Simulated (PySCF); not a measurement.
**Electron correlation in Po(3+) (polonium, charge +3)**

[Xe] 4f14 5d10 6s2 6p1, 2P determinant. Calculation: PySCF 2.14, in def2-TZVP with the def2 core potential (60 electrons); scalar relativity through the core potential. Frozen: 5s2 5p6 5d10; 3 electrons correlated.

MP2 pair energies summed by pair of shells (mhartree):

```csv
pair,energy,share (%)
6s-6s,-15.96,55.4
6s-6p,-12.86,44.6
```

Total MP2 correlation energy: -28.82 mhartree.

Same-spin part -2.13 and opposite-spin part -26.69 mhartree; SCS-MP2 scales them by 1/3 and 6/5 to -32.73 mhartree.

```csv
level,correlation energy (mhartree)
CCSD,-37.36
(T),-0.32
CCSD(T),-37.68
```

Diagnostics: T1 = 0.0051, D1 = 0.0117, largest double amplitude 0.071.

Is a single reference adequate?

Mostly. T1 lies below 0.03, but a double amplitude of this size points to a near-degeneracy that CCSD handles and MP2 describes poorly.

Run times: of two timed runs behind this, the shorter took 0.05 s of wall time and the longer 1.1 s, on one thread of Arm Neoverse N1. The hosts were shared with other jobs. Work shared with other runs, such as the integrals, isn't counted.
